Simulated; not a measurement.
A set of 12 reactions (substitution), with CCSD(T)/CBS values in kJ/mol:

```csv
reaction,ΔE
`FC[S][SnH2][Cl]` + `N=C=O` → `O=C=NCF` + `[SH][SnH2][Cl]`,8.3
`CC(F)(CF)C(F)F` + `NCF` → `FCNCF` + `CC(F)C(F)F`,16.0
`[NH2][GaH][SiH2]C=O` + `C#CCO` → `C#CCOC=O` + `[NH2][GaH][SiH3]`,-58.7
`C=C[Te][SiH3]` + `CC(O)F` → `C=COC(C)F` + `[SiH3][TeH]`,25.6
`C[SiH2]OC(C)=O` + `[OH][Ti]([OH])([F])[F]` → `C[O][Ti]([OH])([F])[F]` + `CC(=O)O[SiH3]`,86.7
`BCC(C)O` + `C/N=C/O` → `BCO/C=N/C` + `CCO`,61.2
`C[CH2][Mg][CH3]` + `C=C=CO` → `C=C=COC` + `C[CH2][MgH]`,73.7
`C=NC(C)(F)F` + H₂Se → `CC(F)(F)[SeH]` + `C=N`,35.7
`CC(C)(C)C(=O)CC=O` + `C=CNCC` → `C=CN(CC)C(C)(C)C` + `O=CCC=O`,56.7
`FC(F)C(F)(F)CC(F)(F)F` + H–F → `FC(F)(F)CC(F)(F)F` + `FCF`,5.0
`CCCCC(C)(C)C` + `[SiH3][SeH]` → `CC[Se][SiH3]` + `CCC(C)(C)C`,3.8
`C=CC[SiH](F)F` + `N=C[SeH]` → `C=C[Se]C=N` + `C[SiH](F)F`,-5.9
```

Calculated with an electronic-structure code (gas phase, PBE0-D4/def2-TZVP geometries, no zero-point term in ΔE). CCSD(T)/CBS is the MP2 limit (def2-TZVPP, def2-QZVPP) plus CCSD(T) − MP2 in def2-TZVPP, frozen cores. This one scheme is used for every species. Double bonds are as drawn, so ΔE can hold a change between cis and trans. DFT in def2-TZVPP. B3LYP here is the variant with VWN-RPA as its local correlation; programs differ in this. def2 core potentials past Kr. For Ga, Mg, Se, Sn, Te, Ti outer-core shells are correlated without core-valence functions, which leaves a few kJ/mol of doubt a bond. Scalar relativity is left out up to krypton. One conformer a species, not always the lowest.

**Question.** Give the mean, mean absolute and largest difference (level minus CCSD(T)/CBS, kJ/mol) for: PBE0-D4, B3LYP-D4, ωB97X-V, ωB97M-V, B2PLYP, PBE0, B3LYP, HF/def2-TZVPP, CCSD/def2-TZVPP, CCSD(T)/def2-TZVPP, MP2/def2-QZVPP, SCS-MP2/def2-QZVPP, HF/CBS(def2), MP2/CBS(def2). (Estimate.)

**Answer.** The calculation gave: 
```
             level  mean  mean absolute  largest
           PBE0-D4  -3.9            4.8    -11.9
          B3LYP-D4  -6.2            6.3    -14.0
           ωB97X-V  -4.9            7.1    -17.0
           ωB97M-V  -2.7            4.9    -11.9
            B2PLYP  -5.4            6.6    -16.1
              PBE0  -4.3            6.3    -17.6
             B3LYP  -7.0            9.0    -23.6
     HF/def2-TZVPP  -7.6           16.3    -34.4
   CCSD/def2-TZVPP  -2.8            4.7     -9.9
CCSD(T)/def2-TZVPP  -3.1            3.6     -9.5
    MP2/def2-QZVPP   0.1            2.9      7.2
SCS-MP2/def2-QZVPP  -2.0            2.7     -5.2
      HF/CBS(def2)  -7.6           16.2    -34.7
     MP2/CBS(def2)   1.4            3.9      9.3
```

The largest T1 diagnostic in the set is 0.023, for `[OH][Ti]([OH])([F])[F]` (customary mark 0.02).

CCSD(T)/CBS is a level of theory with its own doubt, and the functionals carry their triple-zeta basis error, so these figures describe this set and don't rank the functionals.

Wall times of runs on species here (2 to 26 atoms): PBE0-D4/def2-TZVPP single point (48 runs), 0.15 to 16 s each on 2 to 6 threads, plus one NVIDIA H100 GPU for 10 of the runs; B97M-V/def2-TZVPP single point (36 runs), 0.45 to 21 s each on 2 to 6 threads, plus one NVIDIA H100 GPU for 7 of the runs; MP2/def2-QZVPP single point (41 runs), 3.9 to 53 s each on 2 to 6 threads, plus one NVIDIA H100 GPU for 11 of the runs; PBE0-D4/def2-TZVP vibrational analysis (32 runs), 1.2 s to 5.9 min each on 2 to 4 threads, plus one NVIDIA H100 GPU for 4 of the runs. They ran on various AMD EPYC, Arm Neoverse and Intel Xeon processors (where recorded). Some hosts and some GPUs were shared with other jobs. The program was a development build.
